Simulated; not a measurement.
C2H8Se2Si (`C[Se][SiH2][Se]C`). Charge 0, multiplicity 1. Correlated methods include outer-core shells of Se, which these sets cover unevenly. Scalar relativity is left out up to krypton.

| atom | x (Å) | y (Å) | z (Å) |
| --- | --- | --- | --- |
| C1 | -2.1554 | -1.0446 | 1.0696 |
| Se2 | -0.8793 | -1.3989 | -0.3738 |
| Si3 | -0.4580 | 0.7627 | -0.9369 |
| Se4 | 1.6084 | 0.9209 | -1.8365 |
| C5 | 2.6089 | 0.3081 | -0.2696 |
| H6 | -3.1029 | -0.6979 | 0.6634 |
| H7 | -2.3033 | -1.9908 | 1.5872 |
| H8 | -1.7438 | -0.3107 | 1.7599 |
| H9 | -1.3759 | 1.2977 | -1.9749 |
| H10 | -0.6050 | 1.5621 | 0.3118 |
| H11 | 3.6367 | 0.1648 | -0.5981 |
| H12 | 2.5726 | 1.0616 | 0.5143 |
| H13 | 2.1969 | -0.6351 | 0.0836 |

(1) Give the diagnostics of a CCSD(T)/def2-TZVPP run (frozen core). (Estimate.)

Answers

(1) The calculation gave: T1 = 0.0095, largest single amplitude 0.012, largest double 0.017, (T) share of the correlation energy 3.8 %, 9 CCSD cycles. The RHF solution is stable towards an unrestricted one. T1 lies under the customary mark of 0.02 for closed shells.
